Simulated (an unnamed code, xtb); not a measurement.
CH3NNaSe−: which of two structures lies lower

Structure a is a singlet given by its coordinates and structure b is a singlet given by its coordinates. Both are isolated ions in the gas phase, relaxed with PBE0-D3(BJ)/def2-SVPD.

a (Å):

| atom | x (Å) | y (Å) | z (Å) |
| --- | --- | --- | --- |
| C | -0.1547 | 0.2842 | -1.3997 |
| N | -0.4815 | -0.7061 | -0.4998 |
| Na | -1.1469 | 0.8589 | 0.9696 |
| Se | -1.1128 | 2.3260 | -1.1901 |
| H | -0.4317 | 0.1364 | -2.4564 |
| H | 0.8842 | 0.6324 | -1.3183 |
| H | -1.3181 | -1.1844 | -0.8376 |

Close contacts (Å): C1–N2 1.38, C1–Na3 2.63, C1–Se4 2.27, N2–Na3 2.25, Na3–Se4 2.61, C1–H5 1.10, C1–H6 1.10, N2–H7 1.02.

b (Å):

```xyz
7

C    -0.6737    1.0546    2.1922
N    -1.8540    1.5511    2.0226
Na   -2.6084    0.5522   -0.0253
Se    0.1383   -0.1539    1.0315
H    -2.1017    2.1912    2.7767
H    -0.0698    1.3406    3.0749
H    -4.1783    0.4797   -1.3307
```

Close contacts (Å): C1–N2 1.29, C1–Se4 1.86, N2–Na3 2.40, Na3–Se4 3.03, C1–H6 1.11, N2–H5 1.02, Na3–H7 2.04.

Energies in hartree; the thermal terms are from PBE0-D3(BJ)/def2-SVPD harmonic frequencies (ideal gas, rigid rotor, one conformer each, 298.15 K, 1 atm) and include the zero-point energy:

```
                                a            b
E, CCSD(T)/def2-SVPD  −2655.990835  −2656.002342
    E, MP2/def2-SVPD  −2655.951330  −2655.957474
  E, MP2/def2-TZVPPD  −2656.661278  −2656.666220
   zero-point energy      0.042137      0.034854
        H(298 K) − E      0.048666      0.042211
        G(298 K) − E      0.011949      0.003584
```

Correct the CCSD(T) difference for the basis set by the MP2 change, then work out ΔE, ΔE₀, ΔH and ΔG for a → b in kcal/mol (1 Eh = 627.51 kcal/mol) and the equilibrium ratio [b]/[a].

1. Differences b − a: CCSD(T) −0.011507, MP2 in the small set −0.006144, MP2 in the large set −0.004942 Eh.
2. ΔE = −0.011507 + (−0.004942 − (−0.006144)) = −0.010305 Eh = −6.47 kcal/mol.
3. ΔE₀ = ΔE + ΔZPE = −0.010305 + (−0.007283) Eh = −11.04 kcal/mol.
4. ΔH = ΔE + (−0.006455) Eh = −10.52 kcal/mol.
5. ΔG = ΔE + (−0.008365) Eh = −11.72 kcal/mol, so ΔS = (ΔH − ΔG)/T = +16.8 J/(mol K).
6. kT = 0.9442 mEh, so K = [b]/[a] = exp(−ΔG/kT) = exp(+19.77) ≈ 3.9 × 10^8.

Structure b is favoured at this temperature. An error of 1 kcal/mol in ΔG would change K by a factor of 5.4. Mirror images and further conformers aren't counted.

Other levels gave ΔE = −3.9 (PBE0-D3(BJ)/def2-SVPD); −15.9 (HF/def2-SVPD); −3.9 (MP2/def2-SVPD); −7.2 (CCSD(T)/def2-SVPD) kcal/mol. The correlated steps freeze 12 core orbitals; the filled d shell of Se is correlated; the last core shell of Na is correlated, in a basis made for valence electrons. Programs: unnamed code.

The unnamed code was a development build.
